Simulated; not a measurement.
The numbers below are computed, except where a source is named.
P IV, configuration [Ne] 3s2 (the NIST ground configuration). Level of theory: Dirac Kohn-Sham, PBEsol, spin-unpolarised, spherical densities, point nucleus (a radial shooting solver on a logarithmic mesh with Libxc functionals).

Unscreened Slater integrals over Kohn-Sham orbitals (cm^-1). Large and small components are both included.

integral          value
F0(3s1/2,3s1/2)  118200
F0(3s1/2,2p3/2)  156040
G1(3s1/2,2p3/2)   12403
F0(3s1/2,2p1/2)  156120
G1(3s1/2,2p1/2)   12394
F0(3s1/2,2s1/2)  154770
G0(3s1/2,2s1/2)  9891.2
F0(2p3/2,2p3/2)  416650
F2(2p3/2,2p3/2)  192080
F0(2p3/2,2p1/2)  417620
G2(2p3/2,2p1/2)  192190
F0(2p3/2,2s1/2)  396660
G1(2p3/2,2s1/2)  235780
F0(2p1/2,2p1/2)  418600
F0(2p1/2,2s1/2)  397450
G1(2p1/2,2s1/2)  235760
F0(2s1/2,2s1/2)  383550

The calculation behind this needed 0.08 s of wall time on one thread (processor not recorded).
